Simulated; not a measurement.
`C[C@@H]1[O][Ge@@H]1[OH]`, relaxed with RKS PBE0-D4/def2-TZVP from a PBE-D4/def2-SVP geometry. The force threshold is 0.005 eV/Å; the program also tests the step.

Charge 0, multiplicity 1.

Start:

```xyz
11

C     0.446    1.122    0.996
C     0.896    0.184   -0.098
O     0.285    0.338   -1.369
Ge   -0.233   -1.310   -0.615
O    -1.957   -1.218   -0.112
H    -0.656    1.125    1.104
H     0.904    0.851    1.968
H     0.767    2.156    0.738
H     1.996    0.013   -0.129
H     0.041   -2.426   -1.647
H    -2.489   -0.834   -0.836
```

```csv
step,energy (eV),largest force (eV/Å),largest move (Å)
1,-62772.2884,0.624,0.000
2,-62772.3414,0.428,0.027
3,-62772.3569,0.249,0.031
4,-62772.3597,0.232,0.057
5,-62772.3646,0.080,0.025
6,-62772.3653,0.036,0.013
7,-62772.3659,0.072,0.027
8 (rejected),-62772.3657,0.359,0.076
9,-62772.3673,0.038,0.038
10,-62772.3689,0.414,0.098
11,-62772.3737,0.207,0.127
12 (rejected),-62772.3085,1.069,0.167
13,-62772.3840,0.283,0.081
14,-62772.3914,0.359,0.100
15,-62772.3985,0.307,0.150
16,-62772.4053,0.278,0.053
17,-62772.4061,0.179,0.022
18,-62772.4090,0.068,0.039
19,-62772.4101,0.161,0.051
20,-62772.4106,0.054,0.063
21 (rejected),-62772.4093,0.123,0.027
22,-62772.4110,0.018,0.010
23,-62772.4110,0.006,0.005
24,-62772.4110,0.002,0.001
```

End:

```xyz
11

C     0.386    1.107    0.948
C     0.858    0.131   -0.085
O     0.326    0.333   -1.418
Ge   -0.218   -1.275   -0.770
O    -1.957   -1.364   -0.476
H    -0.704    1.164    0.996
H     0.761    0.833    1.937
H     0.759    2.108    0.705
H     1.942   -0.009   -0.084
H     0.163   -2.503   -1.582
H    -2.315   -0.526   -0.171
```

Hardware: 4 threads of an Arm Neoverse V2 on a shared host. Wall time 81 s, peak host memory 0.6 GiB.
